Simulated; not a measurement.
A set of 12 reactions (atomization), with CCSD(T)/CBS values in kJ/mol:

```csv
reaction,ΔE
`C=[C](F)[GeH2][CH3]` → 3 C• + F• + Ge• + 7 H•,4415.3
`C[CH2][Ga]1[O][SiH2]1` → 2 C• + Ga• + 7 H• + O• + Si•,4235.3
`[SiH3]CSCS` → 2 C• + 8 H• + 2 S• + Si•,4327.8
`Cl[SiH]1CCO1` → 2 C• + Cl• + 5 H• + O• + Si•,3865.7
`N[SiH](N)[GeH3]` → Ge• + 8 H• + 2 N• + Si•,3789.3
`[O][GeH2][Cl]`• → Cl• + Ge• + 2 H• + O•,1292.7
`F[Si]1(Cl)CO[SiH2]1` → C• + Cl• + F• + 4 H• + O• + 2 Si•,3722.5
`CC(C)[O][Al]([CH3])[F]` → Al• + 4 C• + F• + 10 H• + O•,6789.5
`Cl[CH2][GeH3]` → C• + Cl• + Ge• + 5 H•,2407.5
`[CH3][GeH2][C]#N` → 2 C• + Ge• + 5 H• + N•,3368.7
`ClB[TeH]` → B• + Cl• + 2 H• + Te•,1447.0
`[CH3][In]([NH2])[CH]=O` → 2 C• + 6 H• + In• + N• + O•,3852.9
```

Program: an electronic-structure code. Geometries: PBE0-D4/def2-TZVP. ΔE: electronic, gas phase. CCSD(T)/CBS adds triple-zeta CCSD(T) − MP2 to the extrapolated MP2 energy (def2 sets, frozen cores). This one scheme is used for every species, atoms too. DFT in def2-TZVPP. B3LYP here is the variant with VWN-RPA as its local correlation; programs differ in this. No spin–orbit coupling; open shells (•) take unrestricted orbitals. Spin–orbit coupling would lower the free atoms: a little for Al, B, C, Cl, F, O, S, Si; clearly for Ga, Ge; strongly for In, Te. def2 core potentials past Kr. Bonds to Ga, Ge, In, Te are less sure, by a few kJ/mol each and by 10 to 20 or more in all where they break to atoms, as the def2 sets lack core-valence functions. Scalar relativity is left out up to krypton. One conformer a species, not always the lowest.

(1) Give the mean, mean absolute and largest difference (level minus CCSD(T)/CBS, kJ/mol) for: r2SCAN-D4, PBE0-D4, B3LYP-D4, B2PLYP, B3LYP, HF/def2-TZVPP, SCS-MP2/def2-TZVPP, CCSD(T)/def2-TZVPP, HF/def2-QZVPP, MP2/def2-QZVPP, SCS-MP2/def2-QZVPP, HF/CBS(def2), MP2/CBS(def2), CCSD/CBS(def2). (An estimate is asked.)

The largest T1 diagnostic in the set is 0.018, for Al• (customary mark 0.045).

CCSD(T)/CBS is a level of theory with its own doubt, and the functionals carry their triple-zeta basis error, so these figures describe this set and don't rank the functionals.

Results:

(1) The calculation gave: 
| level | mean | mean absolute | largest |
| --- | --- | --- | --- |
| r2SCAN-D4 | 2.2 | 12.8 | -31.8 |
| PBE0-D4 | -12.0 | 15.5 | -50.0 |
| B3LYP-D4 | -18.5 | 18.5 | -36.7 |
| B2PLYP | -52.0 | 52.0 | -73.7 |
| B3LYP | -53.5 | 53.5 | -83.1 |
| HF/def2-TZVPP | -1009.5 | 1009.5 | -1690.8 |
| SCS-MP2/def2-TZVPP | -58.5 | 58.5 | -88.7 |
| CCSD(T)/def2-TZVPP | -93.8 | 93.8 | -156.6 |
| HF/def2-QZVPP | -1004.6 | 1004.6 | -1680.9 |
| MP2/def2-QZVPP | 10.6 | 26.7 | 55.3 |
| SCS-MP2/def2-QZVPP | 4.5 | 10.7 | 28.8 |
| HF/CBS(def2) | -1003.8 | 1003.8 | -1679.4 |
| MP2/CBS(def2) | 48.9 | 49.8 | 110.6 |
| CCSD/CBS(def2) | -55.7 | 55.7 | -83.7 |

Wall-clock times of runs on species here (5 to 17 atoms): PBE0-D4/def2-TZVPP single point (12 runs), 2.2 to 31 s each on 2 to 4 threads, plus one NVIDIA H100 GPU for one of the runs; r2SCAN-D4/def2-TZVPP single point (12 runs), 4.1 to 19 s each on 2 to 4 threads, plus one NVIDIA H100 GPU for one of the runs; B3LYP-D4/def2-TZVPP single point (12 runs), 3 to 16 s each on 2 to 4 threads, plus one NVIDIA H100 GPU for one of the runs; PBE0-D4/def2-TZVP relaxation (12 runs), 15 s to 2.1 min each on 2 to 4 threads, plus one NVIDIA H100 GPU for one of the runs; PBE0-D4/def2-TZVP vibrational analysis (7 runs), 56 s to 4.5 min each on 2 to 4 threads; CCSD(T)/def2-TZVPP single point (12 runs), 29 s to 6.8 min each on 2 to 4 threads, plus one NVIDIA H100 GPU for one of the runs. They ran on various AMD EPYC and Arm Neoverse processors (where recorded). Some hosts and some GPUs were shared, and the program was a development build.
